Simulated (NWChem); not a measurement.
Molecule: C₃H₃FO; SMILES C1(OCC=1)F

```xyz
8

F     -0.0614    -1.7629     0.0000
C      0.0890    -0.4573     0.0000
C      1.0794     0.4391     0.0000
C     -0.0353     1.4650     0.0000
O     -1.0176     0.3391     0.0000
H      2.1555     0.4484     0.0000
H     -0.1775     2.0626    -0.9037
H     -0.1775     2.0626     0.9037
```
Atoms are numbered in this order, from 1.

All runs use the structure optimised with B3LYP/6-31G* (spherical d).

Problem. Give the principal values of the shielding tensors (ppm) of F1, C2, C3, C4, O5 from PBE/pcSseg-1, GIAO (NWChem), with their diamagnetic and paramagnetic parts as GIAO splits them.

Solution. 
```tsv
atom	σ11	σ22	σ33	isotropic	diamagnetic	paramagnetic
F1	120.8	217.8	308.9	215.8	474.8	-259.0
C2	-50.8	51.5	58.6	19.8	249.0	-229.2
C3	71.5	121.7	133.6	108.9	252.6	-143.7
C4	77.6	106.2	143.1	109.0	246.6	-137.6
O5	62.9	143.6	177.4	128.0	391.7	-263.7
```
